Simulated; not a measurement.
Reactions of ClHSi (`[SiH]Cl`).

Isolated molecules relaxed with PBE0-D4/def2-TZVP; ΔE leaves out vibrations. CBS: MP2 limit from def2 TZ/QZ plus the TZ coupled-cluster correction, frozen cores. Small cases extrapolate CCSD(T) itself. Functionals use def2-TZVPP. Open shells (•) are unrestricted, without spin–orbit coupling. Spin–orbit coupling would lower the free atoms: a little for Cl, Si.

```
                                                  reaction  B2PLYP (kcal/mol)  MP2/CBS(def2) (kcal/mol)  PBE-D4 (kcal/mol)  LDA (SPW92) (kcal/mol)  CCSD(T)/CBS(def2) (kcal/mol)
                                `[SiH]Cl` → Cl• + `[SiH]`•              102.0                     111.5              107.4                   121.8                         105.8
                          `[SiH]Cl` + H–F → `F[SiH]` + HCl               -7.6                      -5.1               -4.7                    -5.4                          -6.1
                           `[SiH]Cl` + H₂ → `[SiH2]` + HCl               27.5                      30.0               29.3                    28.7                          27.7
            `[SiH]Cl` + dimethylamine → `CN(C)[SiH]` + HCl               -0.4                      -2.0               -1.2                    -3.9                          -1.3
`[SiH]Cl` + `[SiH3]N[SiH3]` → `[SiH]N([SiH3])[SiH3]` + HCl                4.4                       2.2                3.1                     1.8                           2.7
                       `[SiH]Cl` + CH₃SH → `CS[SiH]` + HCl               -0.1                      -1.6               -3.2                    -4.6                          -0.9
                                `[SiH]Cl` → Cl• + H• + Si•              175.1                     180.8              179.6                   202.3                         179.6
```

Largest T1 diagnostic: 0.034, for `[SiH]`•, so its coupled-cluster energy is less sure.

Extrapolated directly: `[SiH]Cl` → Cl• + `[SiH]`•; `[SiH]Cl` + H–F → `F[SiH]` + HCl; `[SiH]Cl` + H₂ → `[SiH2]` + HCl; `[SiH]Cl` + `[SiH3]N[SiH3]` → `[SiH]N([SiH3])[SiH3]` + HCl; `[SiH]Cl` → Cl• + H• + Si•.

Wall-clock times of runs on species here (2 to 11 atoms): PBE0-D4/def2-TZVPP single point (13 runs), 0.05 to 8.5 s each on 2 to 4 threads; PBE-D4/def2-TZVPP single point (13 runs), 0.1 to 5.5 s each on 2 to 4 threads; PBE0-D4/def2-TZVP relaxation (13 runs), 0.15 to 63 s each on 2 to 4 threads, plus one NVIDIA H100 GPU for one of the runs; PBE0-D4/def2-TZVP vibrational analysis (13 runs), 0.15 s to 2.8 min each on 2 to 4 threads, plus one NVIDIA H100 GPU for one of the runs. They ran on various AMD EPYC, Arm Neoverse and Intel Xeon processors (where recorded). Some hosts and some GPUs were shared with other jobs. The program was a development build.
